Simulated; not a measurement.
The numbers below are computed, except where a source is named.
All-electron atom: the radon ion Rn3+ in [Hg] 6p2 7s1 (not the ground configuration).

Level of theory: scalar-relativistic Kohn-Sham, BLYP, spin-polarised, spherical densities, finite nucleus; open shells are filled with parallel spins first (spin-orbit coupling, left out, can overturn this in heavy ions); Fermi nuclear charge, rms radius 5.6915 fm (a radial shooting solver on a logarithmic mesh with Libxc functionals).

Energy parts (hartree):
part                       energy
total                 -23545.6897
kinetic                26981.2356
electron-nucleus      -58948.7665
Hartree                 8841.2253
exchange-correlation    -419.3840

Orbitals (lengths in bohr, moments of r in powers of bohr):
orbital  occ.  eigenvalue (hartree)       <r^4>
1s up       1             -3623.363   2.784e-07
1s down     1             -3623.360   2.784e-07
2s up       1             -660.9585  0.00003935
2s down     1             -660.9573  0.00003935
2p up       3             -560.9373  0.00003375
2p down     3             -560.9354  0.00003375
3s up       1             -163.0895    0.001400
3s down     1             -163.0879    0.001400
3p up       3             -134.7927    0.001598
3p down     3             -134.7910    0.001598
3d up       5             -107.6095    0.001228
3d down     5             -107.6079    0.001228
4s up       1             -39.86456     0.02957
4s down     1             -39.86187     0.02957
4p up       3             -30.59528     0.04012
4p down     3             -30.59244     0.04011
4d up       5             -20.39209     0.05226
4d down     5             -20.38893     0.05225
4f up       7              -9.27061     0.07183
4f down     7              -9.26716     0.07177
5s up       1              -8.70460      0.6186
5s down     1              -8.69732      0.6177
5p up       3              -5.99313       1.050
5p down     3              -5.98543       1.044
5d up       5              -2.98904       2.667
5d down     5              -2.97451       2.603
6s up       1              -2.01346       16.90
6s down     1              -1.96107       16.76
6p up       2              -1.39746       36.49
6p down     0              -1.34039       37.04
7s up       1              -0.75084       309.4

The highest occupied level is 7s up at -20.431 eV. The configuration is held as typed, so some empty levels lie below it. The spin density at the nucleus is 143.4 e/bohr^3 (1s -1.0, 2s 0.6, 3s 0.6, 4s 0.3, 5s 0.7, 6s -12.8, 7s 155.0). The electron density at the nucleus is 4.096e+06 e/bohr^3 (large components only). Summed over all electrons, <r^2> = 57.79 bohr^2, which gives a Langevin (diamagnetic) susceptibility term of -45.8 x 10^-6 cm^3/mol.

Time and hardware: the calculation behind this took 0.29 s on one thread of Arm Neoverse V2. The host was shared, so the time is rough.
